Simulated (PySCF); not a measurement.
Someone meant to run M062X/def2-SVP, TDA run with PySCF on ClFSn (SMILES [F][Sn][Cl]), singlet, geometry from GFN2-xTB (such geometries of metal compounds can be far from the true shape) (core potentials on Sn).

PySCF was given this input:
```python
from pyscf import gto, scf, dft, tdscf

mol = gto.Mole()
mol.atom = '''
    Sn    0.175597    0.133943    0.498791
    F     1.018492    1.490590   -0.831343
    Cl   -1.055664   -1.183087   -1.026909
'''
mol.basis = 'def2-svp'
mol.ecp = {'Sn': 'def2-svp'}
mol.charge = 0
mol.spin = 0
mol.verbose = 4
mol.build()

mf = dft.RKS(mol)
mf.xc = 'm062x'
mf.max_cycle = 2
mf.kernel()
td = mf.TDA()
td.nstates = 5
td.kernel()
td.analyze(verbose=3)
```

What the program printed (banner, timings and long lists left out):

```
XC library pyscf.dft.libxc version 7.1.2
    S. Lehtola, C. Steigemann, M. J. T. Oliveira, and M. A. L. Marques,  SoftwareX 7, 1–5 (2018)
XC functionals = m062x
    Y. Zhao and D. G. Truhlar,  Theor. Chem. Acc. 120, 215 (2008)
    Y. Zhao and D. G. Truhlar,  Theor. Chem. Acc. 120, 215 (2008)
radial grids:
    Treutler-Ahlrichs [JCP 102, 346 (1995); DOI:10.1063/1.469408] (M4) radial grids

becke partition: Becke, JCP 88, 2547 (1988); DOI:10.1063/1.454033
pruning grids: <function nwchem_prune>
grids dens level: 3
symmetrized grids: False
atomic radii adjust function: <function treutler_atomic_radii_adjust>
small_rho_cutoff = 0
Set gradient conv threshold to 3.16228e-05
Initial guess from minao.
tot grids = 55104
init E= -751.156114485917
  HOMO = -0.756499403249279  LUMO = -0.67170982022926  gap/eV = 2.30724
cycle= 1 E= -772.973966082962  delta_E= -21.8  |g|=  2.2  |ddm|= 6.59
  HOMO = -0.106184311514006  LUMO = 0.0599293603456766  gap/eV = 4.52018
cycle= 2 E= -773.447900623798  delta_E= -0.474  |g|= 1.68  |ddm|= 5.18
SCF not converged.
SCF energy = -773.447900623798

******** <class 'pyscf.tdscf.rks.TDA'> for <class 'pyscf.dft.rks.RKS'> ********
nstates = 5 singlet
deg_eia_thresh = 1.000e-03
wfnsym = None
conv_tol = 1e-05
eigh lindep = 1e-12
eigh level_shift = 0
eigh max_cycle = 100

WARN: Ground state SCF is not converged

Excitation energies (eV)
[1.76536705 2.94355421 3.0062252  3.36020093 4.06633344]

** Singlet excitation energies and oscillator strengths **
Excited State   1:      1.76537 eV    702.31 nm  f=0.0637
Excited State   2:      2.94355 eV    421.21 nm  f=0.1330
Excited State   3:      3.00623 eV    412.42 nm  f=0.0000
Excited State   4:      3.36020 eV    368.98 nm  f=0.0060
Excited State   5:      4.06633 eV    304.90 nm  f=0.1085
```

Why isn't this the intended calculation, and what should change?

The response ran on an unconverged SCF. The run doesn't converge: `WARN: Ground state SCF is not converged`. Mend: converge the SCF first.
```diff
 mf.xc = 'm062x'
-mf.max_cycle = 2
 mf.kernel()
```
The mended run converges to -774.08730 Eh.
